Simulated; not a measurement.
Geometry (Å), basis def2-TZVP:
```xyz
18

C      2.76360     0.18187    -0.01958
C      1.44116    -0.40264     0.46096
C      0.24637     0.28810    -0.19277
C     -1.08224    -0.29081     0.28415
C     -2.27427     0.40166    -0.37724
O     -3.51351    -0.08018     0.08686
H      2.86197     0.06807    -1.09701
H      3.60121    -0.32227     0.45667
H      2.82040     1.24178     0.21828
H      1.36950    -0.29573     1.54557
H      1.41165    -1.47032     0.23123
H      0.31747     0.18187    -1.27810
H      0.27694     1.35562     0.03649
H     -1.16783    -0.17922     1.36720
H     -1.11684    -1.36068     0.05545
H     -2.20598     0.29298    -1.47042
H     -2.27104     1.46780    -0.13877
H     -3.55000    -1.03152    -0.06310
```

Output of a run of the program:

```
Functional definition: B3LYP
integrals: 0.19 GiB planned
1579 factors; their error is unknown
0.34 GiB of the device are held for the grids
1.47 GiB of device memory are held for the factors and their scratch space
mean field: 1.45 GiB planned
mean field evaluation 1: about -7414.9572 eV, gradient 8.5e1 eV
mean field evaluation 2: about -7402.6750 eV, gradient 1.1e2 eV
mean field evaluation 4: about -7431.1914 eV, gradient 6.8e0 eV
mean field evaluation 8: about -7431.2784 eV, gradient 6.1e-2 eV
mean field evaluation 16: about -7431.2365 eV, gradient 1.9e-4 eV
mean field -7431.23654725 eV, -273.0929060382 hartree, gradient 1.7e-5 eV, S^2 0.000000; 0 other end points of the search recorded, 0 dependent functions left out
the calculation of the forces begins
reference -7431.23687728 eV, -273.0929181666 hartree; 25, 25 occupied and 233, 233 virtual orbitals, 1579 factors
relax step   1: F+E_penalty+E_count = -7431.81619346 eV  Δ(F+E_penalty+E_count) = +0.000e0 eV  max|allowed force component| = 4.937e-1 eV/Å  Δτ_max = 0.0000 Å  (29 SCF iters, accepted)
these checks for a lower state are left out or cut short: starts, cluster_reference, orbital_swaps, neighbouring_geometries, increment
integrals: 0.19 GiB planned
1579 factors; their error is unknown
0.34 GiB of the device are held for the grids
1.47 GiB of device memory are held for the factors and their scratch space
mean field: 1.45 GiB planned
mean field -7431.25552489 eV, -273.0936034537 hartree, gradient 1.6e-5 eV, S^2 0.000000; 0 other end points of the search recorded, 0 dependent functions left out
the calculation of the forces begins
reference -7431.25585707 eV, -273.0936156610 hartree; 25, 25 occupied and 233, 233 virtual orbitals, 1579 factors
relax step   2: F+E_penalty+E_count = -7431.83120466 eV  Δ(F+E_penalty+E_count) = -1.501e-2 eV  max|allowed force component| = 2.981e-1 eV/Å  Δτ_max = 0.0392 Å  (31 SCF iters, accepted)
these checks for a lower state are left out or cut short: starts, cluster_reference, orbital_swaps, neighbouring_geometries, increment
integrals: 0.19 GiB planned
1579 factors; their error is unknown
0.34 GiB of the device are held for the grids
1.47 GiB of device memory are held for the factors and their scratch space
mean field: 1.45 GiB planned
mean field evaluation 32: about -7431.2575 eV, gradient 1.6e-5 eV
mean field -7431.25749422 eV, -273.0936758253 hartree, gradient 1.6e-5 eV, S^2 0.000000; 0 other end points of the search recorded, 0 dependent functions left out
the calculation of the forces begins
reference -7431.25782617 eV, -273.0936880243 hartree; 25, 25 occupied and 233, 233 virtual orbitals, 1579 factors
relax step   3: F+E_penalty+E_count = -7431.83376759 eV  Δ(F+E_penalty+E_count) = -2.563e-3 eV  max|allowed force component| = 1.677e-1 eV/Å  Δτ_max = 0.0068 Å  (31 SCF iters, accepted)
these checks for a lower state are left out or cut short: starts, cluster_reference, orbital_swaps, neighbouring_geometries, increment
integrals: 0.19 GiB planned
1579 factors; their error is unknown
0.34 GiB of the device are held for the grids
1.47 GiB of device memory are held for the factors and their scratch space
mean field: 1.45 GiB planned
mean field -7431.25778151 eV, -273.0936863832 hartree, gradient 1.7e-5 eV, S^2 0.000000; 0 other end points of the search recorded, 0 dependent functions left out
the calculation of the forces begins
reference -7431.25811339 eV, -273.0936985794 hartree; 25, 25 occupied and 233, 233 virtual orbitals, 1579 factors
relax step   4: F+E_penalty+E_count = -7431.83421463 eV  Δ(F+E_penalty+E_count) = -4.470e-4 eV  max|allowed force component| = 6.291e-2 eV/Å  Δτ_max = 0.0038 Å  (32 SCF iters, accepted)
these checks for a lower state are left out or cut short: starts, cluster_reference, orbital_swaps, neighbouring_geometries, increment
integrals: 0.19 GiB planned
1579 factors; their error is unknown
0.34 GiB of the device are held for the grids
1.47 GiB of device memory are held for the factors and their scratch space
mean field: 1.44 GiB planned
mean field -7431.25790860 eV, -273.0936910536 hartree, gradient 1.7e-5 eV, S^2 0.000000; 0 other end points of the search recorded, 0 dependent functions left out
the calculation of the forces begins
reference -7431.25824041 eV, -273.0937032473 hartree; 25, 25 occupied and 233, 233 virtual orbitals, 1579 factors
relax step   5: F+E_penalty+E_count = -7431.83435491 eV  Δ(F+E_penalty+E_count) = -1.403e-4 eV  max|allowed force component| = 6.605e-3 eV/Å  Δτ_max = 0.0083 Å  (31 SCF iters, accepted)
these checks for a lower state are left out or cut short: starts, cluster_reference, orbital_swaps, neighbouring_geometries, increment
integrals: 0.19 GiB planned
1579 factors; their error is unknown
0.34 GiB of the device are held for the grids
1.47 GiB of device memory are held for the factors and their scratch space
mean field: 1.45 GiB planned
mean field -7431.25792940 eV, -273.0936918178 hartree, gradient 1.7e-5 eV, S^2 0.000000; 0 other end points of the search recorded, 0 dependent functions left out
the calculation of the forces begins
reference -7431.25826121 eV, -273.0937040116 hartree; 25, 25 occupied and 233, 233 virtual orbitals, 1579 factors
relax step   6: F+E_penalty+E_count = -7431.83435847 eV  Δ(F+E_penalty+E_count) = -3.557e-6 eV  max|allowed force component| = 1.097e-2 eV/Å  Δτ_max = 0.0024 Å  (32 SCF iters, accepted)
these checks for a lower state are left out or cut short: starts, cluster_reference, orbital_swaps, neighbouring_geometries, increment
integrals: 0.19 GiB planned
1579 factors; their error is unknown
0.34 GiB of the device are held for the grids
1.47 GiB of device memory are held for the factors and their scratch space
mean field: 1.45 GiB planned
mean field -7431.25793874 eV, -273.0936921613 hartree, gradient 1.7e-5 eV, S^2 0.000000; 0 other end points of the search recorded, 0 dependent functions left out
the calculation of the forces begins
reference -7431.25827056 eV, -273.0937043553 hartree; 25, 25 occupied and 233, 233 virtual orbitals, 1579 factors
relax step   7: F+E_penalty+E_count = -7431.83436080 eV  Δ(F+E_penalty+E_count) = -2.325e-6 eV  max|allowed force component| = 2.262e-3 eV/Å  Δτ_max = 0.0007 Å  (32 SCF iters, accepted)
these checks for a lower state are left out or cut short: starts, cluster_reference, orbital_swaps, neighbouring_geometries, increment
integrals: 0.19 GiB planned
1579 factors; their error is unknown
0.34 GiB of the device are held for the grids
1.47 GiB of device memory are held for the factors and their scratch space
mean field: 1.45 GiB planned
mean field evaluation 64: about -7431.2572 eV, gradient 7.1e-1 eV
mean field -7431.25794173 eV, -273.0936922709 hartree, gradient 1.7e-5 eV, S^2 0.000000; 0 other end points of the search recorded, 0 dependent functions left out
the calculation of the forces begins
reference -7431.25827354 eV, -273.0937044649 hartree; 25, 25 occupied and 233, 233 virtual orbitals, 1579 factors
relax step   8: F+E_penalty+E_count = -7431.83436091 eV  Δ(F+E_penalty+E_count) = -1.134e-7 eV  max|allowed force component| = 5.068e-4 eV/Å  Δτ_max = 0.0003 Å  (32 SCF iters, accepted)
integrals: 0.19 GiB planned
1579 factors; their error is unknown
0.34 GiB of the device are held for the grids
1.47 GiB of device memory are held for the factors and their scratch space
mean field: 1.45 GiB planned
mean field -7431.25794173 eV, -273.0936922709 hartree, gradient 1.7e-5 eV, S^2 0.000000; 1 other end points of the search recorded, 0 dependent functions left out
the calculation of the forces begins
reference -7431.25827354 eV, -273.0937044649 hartree; 25, 25 occupied and 233, 233 virtual orbitals, 1579 factors
Total energy: -7431.83469272 eV, -273.1148874791 hartree
Atom 0 at     2.782921     0.179947    -0.016577 Å, force     0.000031     0.000092    -0.000053 eV/Å
Atom 1 at     1.450923    -0.395989     0.454626 Å, force    -0.000030    -0.000193     0.000075 eV/Å
Atom 2 at     0.244563     0.283874    -0.188945 Å, force    -0.000022     0.000166    -0.000062 eV/Å
Atom 3 at    -1.092501    -0.283206     0.281385 Å, force     0.000157    -0.000061     0.000113 eV/Å
Atom 4 at    -2.285905     0.395163    -0.374608 Å, force    -0.000507    -0.000247    -0.000010 eV/Å
Atom 5 at    -3.537660    -0.088396     0.102525 Å, force     0.000208     0.000359     0.000031 eV/Å
Atom 6 at     2.896816     0.072961    -1.098081 Å, force     0.000016     0.000011    -0.000041 eV/Å
Atom 7 at     3.626771    -0.323804     0.458221 Å, force    -0.000019    -0.000013     0.000014 eV/Å
Atom 8 at     2.855584     1.244550     0.218558 Å, force     0.000015     0.000050     0.000013 eV/Å
Atom 9 at     1.375781    -0.304658     1.542873 Å, force    -0.000024    -0.000007    -0.000001 eV/Å
Atom 10 at     1.417229    -1.468424     0.236781 Å, force     0.000001    -0.000055     0.000024 eV/Å
Atom 11 at     0.318949     0.192007    -1.278399 Å, force     0.000038    -0.000011     0.000003 eV/Å
Atom 12 at     0.279084     1.357366     0.027845 Å, force     0.000036     0.000091    -0.000036 eV/Å
Atom 13 at    -1.184019    -0.179964     1.366513 Å, force    -0.000014    -0.000008     0.000006 eV/Å
Atom 14 at    -1.127743    -1.358006     0.064506 Å, force    -0.000104    -0.000017    -0.000010 eV/Å
Atom 15 at    -2.222005     0.293432    -1.466240 Å, force     0.000057    -0.000002     0.000013 eV/Å
Atom 16 at    -2.283023     1.463025    -0.148023 Å, force     0.000059    -0.000044     0.000023 eV/Å
Atom 17 at    -3.587178    -1.033490    -0.077079 Å, force     0.000102    -0.000113    -0.000101 eV/Å
Dipole moment:     0.282827    -0.200916    -0.123859 e Å
```

### Question
Write an input that produces this run.

### Answer
This is not unique; one that fits is 
Input:
```yaml
crystal:
  periodic: [false, false, false]
  atoms:
    - {symbol: C, position_ang: [2.76360376, 0.18186567, -0.01957524]}
    - {symbol: C, position_ang: [1.44116201, -0.40264300, 0.46095758]}
    - {symbol: C, position_ang: [0.24637463, 0.28809892, -0.19276969]}
    - {symbol: C, position_ang: [-1.08223957, -0.29081374, 0.28414728]}
    - {symbol: C, position_ang: [-2.27426626, 0.40166472, -0.37724041]}
    - {symbol: O, position_ang: [-3.51350637, -0.08018395, 0.08685744]}
    - {symbol: H, position_ang: [2.86197227, 0.06806956, -1.09700751]}
    - {symbol: H, position_ang: [3.60120569, -0.32226860, 0.45667283]}
    - {symbol: H, position_ang: [2.82039592, 1.24178370, 0.21827999]}
    - {symbol: H, position_ang: [1.36950477, -0.29572587, 1.54556767]}
    - {symbol: H, position_ang: [1.41165311, -1.47032340, 0.23123341]}
    - {symbol: H, position_ang: [0.31747235, 0.18187497, -1.27809754]}
    - {symbol: H, position_ang: [0.27694239, 1.35562029, 0.03648782]}
    - {symbol: H, position_ang: [-1.16783089, -0.17921863, 1.36719994]}
    - {symbol: H, position_ang: [-1.11683682, -1.36067854, 0.05545463]}
    - {symbol: H, position_ang: [-2.20598029, 0.29298400, -1.47042340]}
    - {symbol: H, position_ang: [-2.27103714, 1.46779882, -0.13876531]}
    - {symbol: H, position_ang: [-3.55000322, -1.03151660, -0.06309811]}
basis:
  gaussian:
    orbitals: def2-TZVP
hamiltonian:
  xc: b3lyp
  dispersion: d3bj
relax: {f_tol: 0.002, max_steps: 150}
```
